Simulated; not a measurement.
Cu(acnac)(C2H2) (C7H10CuNO), relaxed as a singlet with RKS PBE-D4/def2-SVP, starting from the GFN2-xTB geometry. Force threshold 0.03 eV/Å.

The restricted singlet is unstable towards broken spin symmetry in Hartree–Fock (as tested in another run); at PBE-D4/def2-SVP this wasn't settled.

Start:

Cartesian coordinates in Å:
```
Cu -0.3673 -0.3217 -1.7263
O 1.2874 -0.5756 -0.8822
C 1.4072 -0.3058 0.3510
C 2.7792 -0.5366 0.9487
C 0.4250 0.1687 1.2124
C -0.9107 0.4528 0.9049
C -1.7719 0.9755 2.0244
N -1.4262 0.3068 -0.2891
H 3.1396 0.3690 1.4308
H 2.7300 -1.3252 1.6967
H 3.4722 -0.8314 0.1656
H 0.7265 0.3375 2.2356
H -1.5916 0.4188 2.9406
H -2.8285 0.9101 1.7710
H -1.5258 2.0204 2.2121
H -2.4074 0.5592 -0.3511
C -0.1637 -0.8095 -3.5782
C -1.3278 -0.4391 -3.3826
H 0.6924 -1.1679 -4.0905
H -2.3384 -0.2058 -3.5939
```

```tsv
step	energy (eV)	largest force component (eV/Å)	SCF passes
1	-55565.5420	1.442	24
2	-55565.7482	0.327	24
3	-55565.7774	0.132	25
4	-55565.7787	0.102	25
5	-55565.7798	0.169	25
6	-55565.7813	0.030	25
```

Force components are those of the run's own axes.

End:

```xyz
20

Cu   -0.4069   -0.3158   -1.7724
O     1.2896   -0.5459   -0.8571
C     1.4343   -0.2965    0.3947
C     2.8251   -0.5480    0.9541
C     0.4365    0.1711    1.2754
C    -0.9147    0.4589    0.9437
C    -1.7993    1.0009    2.0489
N    -1.4249    0.3065   -0.2728
H     3.2098    0.3402    1.4953
H     2.8089   -1.3895    1.6778
H     3.5145   -0.8019    0.1284
H     0.7338    0.3331    2.3216
H    -1.6397    0.4506    2.9971
H    -2.8731    0.9362    1.7826
H    -1.5580    2.0665    2.2472
H    -2.4154    0.5650   -0.3204
C    -0.1666   -0.8273   -3.6460
C    -1.3677   -0.4625   -3.4689
H     0.7143   -1.1903   -4.1771
H    -2.4006   -0.2512   -3.7518
```

By distances, no bond broke or formed. The bond that changes most is Cu1–O2, from 1.87 to 1.94 Å (atoms count from 1).

No frequencies were taken in this run, so the end may be a saddle point.

It took 20 s on 4 threads of Arm Neoverse V1 on a shared host.
